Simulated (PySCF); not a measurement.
An unknown gives this computed stick spectrum. Theory: PySCF, TDDFT CAM-B3LYP/def2-SVPD, vertical, gas phase, core orbitals frozen in the response. Geometries: GFN2-xTB, one conformer each.

```csv
state,E (eV),f,"main configurations (H = HOMO, L = LUMO)"
S1,3.15,0.0015,H→L (97%)
S2,5.07,0.034,"H→L+1 (55%), H-1→L (31%), H→L+2 (10%)"
S3,5.94,0.027,"H→L+2 (30%), H→L+4 (27%), H→L+5 (14%)"
S4,6.22,0.0063,"H→L+3 (41%), H→L+2 (23%), H→L+6 (9%)"
S5,6.43,0.212,"H-2→L (50%), H-1→L (32%)"
S6,6.56,0.012,"H-1→L+1 (72%), H-1→L+2 (17%)"
S7,6.82,0.022,"H→L+4 (33%), H→L+6 (17%), H-2→L (10%)"
S8,6.90,0.055,"H→L+3 (28%), H→L+4 (18%), H→L+2 (16%)"
```

Triplets computed (Tamm–Dancoff): 2.81, 3.38, 4.92 eV.

Task: Which candidate is it? All have the formula C4H7O2P.
A. `COCCP=C=O`
B. `C#C[P@](=O)(O)CC`
C. `C=CPC(=O)OC`
D. `COC1=C(C)[P@@H]1=O`

Result: A. Its S1, at 3.15 eV, is the lowest among the candidates; the nearest of the others has S1 at 5.33 eV. S1 is HOMO→LUMO (97%). Löwdin shares by element: HOMO phosphorus 46%, carbon 32% or more, oxygen 17% or more; LUMO carbon 41% or more, phosphorus 24%, oxygen 20% or more. At the same level the other candidates give, for their lowest levels:
- `COC1=C(C)[P@@H]1=O`: 5.96 eV (f 0.006); 6.28 eV (f 0.079); 6.61 eV (f 0.007); 6.73 eV (f 0.003); 6.80 eV (f 0.012); T1 4.63 eV; HOMO -8.73, LUMO 0.93 eV
- `C=CPC(=O)OC`: 5.33 eV (f 0.019); 6.02 eV (f 0.222); 6.54 eV (f 0.027); 6.69 eV (f 0.031); 6.90 eV (f 0.041); T1 4.12 eV; HOMO -8.25, LUMO 0.67 eV
- `C#C[P@](=O)(O)CC`: 6.15 eV (f 0.000); 6.43 eV (f 0.002); 6.45 eV (f 0.000); 7.04 eV (f 0.010); 7.15 eV (f 0.002); T1 5.08 eV; HOMO -9.69, LUMO 0.64 eV

The values belong to the conformer `[CH3:1][O:2][CH2:3][CH2:4][P:5]=[C:6]=[O:7]`: C1–O2–C3–C4 -164°, O2–C3–C4–P5 52°, C3–C4–P5–C6 -31°.

Cost: 4 timed runs behind this (TDDFT CAM-B3LYP/def2-SVPD; inputs of 14 atoms) took 27 s to 1.7 min of wall time each, on one thread (processor not recorded).
